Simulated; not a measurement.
Reactions of CH$_{8}$B$_{2}$SSi (`CB([SiH3])BS`).

Computed with an electronic-structure code on PBE0-D4/def2-TZVP structures; ΔE is electronic, products minus reactants. CCSD(T)/CBS adds triple-zeta CCSD(T) − MP2 to the extrapolated MP2 energy (def2 sets, frozen cores). This one scheme is used for every species. DFT in def2-TZVPP. B3LYP here is the variant with VWN-RPA as its local correlation; programs differ in this. One conformer a species, not always the lowest.

```json
{"reaction": "`CB([SiH3])BS` + `C=CC=S` → `C=CB(C)[SiH3]` + `S=CBS`", "B3LYP-D4 (kcal/mol)": "-4.8", "HF/CBS(def2) (kcal/mol)": "-3.9", "ωB97X-V (kcal/mol)": "-5.4", "ωB97M-V (kcal/mol)": "-6.7", "CCSD(T)/CBS(def2) (kcal/mol)": "-6.8"}
{"reaction": "`CB([SiH3])BS` + `CCSC` → `CSBS` + `CCB(C)[SiH3]`", "B3LYP-D4 (kcal/mol)": "-27.6", "HF/CBS(def2) (kcal/mol)": "-27.6", "ωB97X-V (kcal/mol)": "-27.7", "ωB97M-V (kcal/mol)": "-28.5", "CCSD(T)/CBS(def2) (kcal/mol)": "-28.2"}
{"reaction": "`CB([SiH3])BS` + `C=C(F)BC` → `CBB(C)[SiH3]` + `C=C(F)BS`", "B3LYP-D4 (kcal/mol)": "0.8", "HF/CBS(def2) (kcal/mol)": "2.2", "ωB97X-V (kcal/mol)": "1.2", "ωB97M-V (kcal/mol)": "1.0", "CCSD(T)/CBS(def2) (kcal/mol)": "1.5"}
{"reaction": "`CB([SiH3])BS` + `CCN[SiH3]` → `CCB(C)[SiH3]` + `[SiH3]NBS`", "B3LYP-D4 (kcal/mol)": "-42.3", "HF/CBS(def2) (kcal/mol)": "-43.8", "ωB97X-V (kcal/mol)": "-42.5", "ωB97M-V (kcal/mol)": "-43.9", "CCSD(T)/CBS(def2) (kcal/mol)": "-43.7"}
{"reaction": "`CB([SiH3])BS` + `[CH3][Al]([SH])[Cl]` → `[CH3][Al]([Cl])[BH]S` + `CB([SiH3])S`", "B3LYP-D4 (kcal/mol)": "9.2", "HF/CBS(def2) (kcal/mol)": "11.7", "ωB97X-V (kcal/mol)": "9.1", "ωB97M-V (kcal/mol)": "9.1", "CCSD(T)/CBS(def2) (kcal/mol)": "8.4"}
{"reaction": "`CB([SiH3])BS` + `OBCl` → `OBBS` + `CB([SiH3])Cl`", "B3LYP-D4 (kcal/mol)": "4.9", "HF/CBS(def2) (kcal/mol)": "3.6", "ωB97X-V (kcal/mol)": "4.2", "ωB97M-V (kcal/mol)": "4.6", "CCSD(T)/CBS(def2) (kcal/mol)": "4.3"}
{"reaction": "`CB([SiH3])BS` + `C[O][AlH][CH2]F` → `C[O][AlH][BH]S` + `CB([SiH3])CF`", "B3LYP-D4 (kcal/mol)": "-0.8", "HF/CBS(def2) (kcal/mol)": "-2.2", "ωB97X-V (kcal/mol)": "-2.0", "ωB97M-V (kcal/mol)": "-1.8", "CCSD(T)/CBS(def2) (kcal/mol)": "-2.1"}
{"reaction": "`CB([SiH3])BS` + `COC(O)Cl` → `CB([SiH3])BCl` + `COC(O)S`", "B3LYP-D4 (kcal/mol)": "3.0", "HF/CBS(def2) (kcal/mol)": "1.0", "ωB97X-V (kcal/mol)": "2.5", "ωB97M-V (kcal/mol)": "2.6", "CCSD(T)/CBS(def2) (kcal/mol)": "2.4"}
{"reaction": "`CB([SiH3])BS` + NH₃ → `CB(N)[SiH3]` + `BS`", "B3LYP-D4 (kcal/mol)": "-33.9", "HF/CBS(def2) (kcal/mol)": "-36.4", "ωB97X-V (kcal/mol)": "-34.1", "ωB97M-V (kcal/mol)": "-34.9", "CCSD(T)/CBS(def2) (kcal/mol)": "-33.6"}
{"reaction": "`CB([SiH3])BS` + `B[SiH2][SiH2][SiH3]` → `B[SiH2]B(C)[SiH3]` + `[SiH3][SiH2]BS`", "B3LYP-D4 (kcal/mol)": "6.8", "HF/CBS(def2) (kcal/mol)": "7.4", "ωB97X-V (kcal/mol)": "6.7", "ωB97M-V (kcal/mol)": "6.4", "CCSD(T)/CBS(def2) (kcal/mol)": "5.9"}
```

Largest T1 diagnostic: 0.017, for `S=CBS`.

Wall times of runs on species here (4 to 16 atoms): PBE0-D4/def2-TZVPP single point (30 runs), 0.46 to 10 s each on 2 to 4 threads; B3LYP-D4/def2-TZVPP single point (30 runs), 0.75 to 15 s each on 2 to 4 threads; B97M-V/def2-TZVPP single point (18 runs), 1.2 to 21 s each on 2 to 4 threads; wB97M-V/def2-TZVPP single point (30 runs), 1.9 to 24 s each on 2 to 4 threads; CCSD(T)/def2-TZVPP single point (30 runs), 1.5 s to 17 min each on 2 to 4 threads, plus one NVIDIA H100 GPU for one of the runs; PBE0-D4/def2-TZVP vibrational analysis (18 runs), 7.5 s to 7.9 min each on 2 to 4 threads. They ran on various AMD EPYC, Arm Neoverse and Intel Xeon processors (where recorded). Some hosts and some GPUs were shared with other jobs. The program was a development build.
